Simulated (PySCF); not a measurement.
Geometry:
```tsv
atom	x (Å)	y (Å)	z (Å)
Bi1	0.731	1.227	1.657
C2	2.624	1.159	0.403
H3	3.250	2.029	0.645
H4	2.358	1.180	-0.663
H5	3.175	0.235	0.627
C6	-0.162	2.882	0.384
H7	-0.129	2.585	-0.674
H8	0.422	3.802	0.528
H9	-1.204	3.056	0.686
C10	-0.278	-0.431	0.488
C11	-0.928	-1.455	1.185
C12	-1.560	-2.494	0.500
C13	-1.548	-2.520	-0.893
C14	-0.903	-1.504	-1.598
C15	-0.272	-0.467	-0.910
H16	-0.948	-1.452	2.280
H17	-2.064	-3.287	1.059
H18	-2.042	-3.332	-1.432
H19	-0.890	-1.519	-2.691
H20	0.229	0.320	-1.483
```

- GIAO PBE0/pcSseg-1 (def2-TZVP on Bi) shieldings
- coordinates at the PBE0-D3(BJ)/def2-SVP level
- run in PySCF 2.14.0 with density-fitted response routines
- equivalent nuclei averaged, single conformer, scalar relativity only through the core potential, isolated molecule

References, each an isolated molecule treated in the same way: ¹³C (184.41 ppm), ¹H (31.27 ppm) against TMS.

```csv
atoms,nucleus,count,δ (ppm)
C10,¹³C,1,157.8
H18,¹H,1,7.41
C2/C6,¹³C,2,9.9
H17/H19,¹H,2,7.41
C11/C15,¹³C,2,?
H16/H20,¹H,2,?
H3/H4/H5/H7/H8/H9,¹H,6,0.76
C13,¹³C,1,133.7
C12/C14,¹³C,2,?
```

Complete the table.

## Answers


- C11/C15: 140.1 ppm, carbon bonded to 2 C, H
- C12/C14: 133.7 ppm, carbon bonded to 2 C, H
- H16/H20: 7.76 ppm, hydrogen on a carbon bonded to 2 C

Bi is described by an effective core potential, so it has no shielding of its own here; spin–orbit effects on the atoms bonded to it, which can be large, are absent, and the values of these neighbours are rough. Shifts are as computed, not scaled to solution data. Of 1211 compounds with measured shifts, 218 miss one by over three times the rms of a fit or turn the order of signals round; such compounds aren't used in these exercises.

The PBE0/pcSseg-1 Bi:def2-TZVP NMR shielding run behind this (20 atoms in its input) took 66 s (wall time) on one thread of Arm Neoverse V1, with a peak memory of 1.3 GiB. The host was shared with other jobs, which can slow a run.
